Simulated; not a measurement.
Results of a calculation; reference values are marked as such.
All-electron atom: Ac2+ in [Xe] 4f14 5d10 5f1 6s1 6p6 6d1 (not the ground configuration). Level of theory: non-relativistic Kohn-Sham, PBE, spin-polarised, spherical densities, point nucleus; open shells are filled with parallel spins first (spin-orbit coupling, left out, can overturn this in heavy ions); relativity is left out, which matters for an element this heavy (a radial shooting solver on a logarithmic mesh with Libxc functionals).

Normalised radial functions P(r) = r R(r), r in bohr:

```
   r/bohr * 6p down, o 5f up (the largest magnitude, 0.831, reaches the edge; | marks zero, & curves that meet)
 0.001214                             &
 0.001658                             &
 0.002247                             &
  0.00307                             &
 0.004161                             &
 0.005684                             o*
 0.007703                             o*
  0.01052                             o *
  0.01426                             o *
  0.01933                             o  *
  0.02641                             o   *
  0.03579                             o    *
  0.04889                             |o  *
  0.06627                             *o
  0.09053                         *   |  o
   0.1227                      *      |     o
   0.1676                          *  |         o
   0.2272                             |    *       o
   0.3103                             |        * o
   0.4206                             |*  o
   0.5746                 *  o        |
   0.7787        o        *           |
    1.064  o                          |    *
    1.442   o                         |                     *
     1.97          o                  |                          *
     2.67                 o           |                 *
    3.647                        o    |      *
    4.943                           o | *
    6.753                             &
    9.152                             &
```

6p down: eigenvalue -30.395 eV, 4 radial nodes at r = 0.0682, 0.189, 0.434, 0.994 bohr, <r> = 2.03 bohr, 90 % of the charge inside 2.92 bohr. 5f up: eigenvalue -16.778 eV, 1 radial node at r = 0.463 bohr, <r> = 1.57 bohr, 90 % of the charge inside 2.53 bohr.

The run behind this took 0.35 s (wall time) on one thread (processor not recorded).
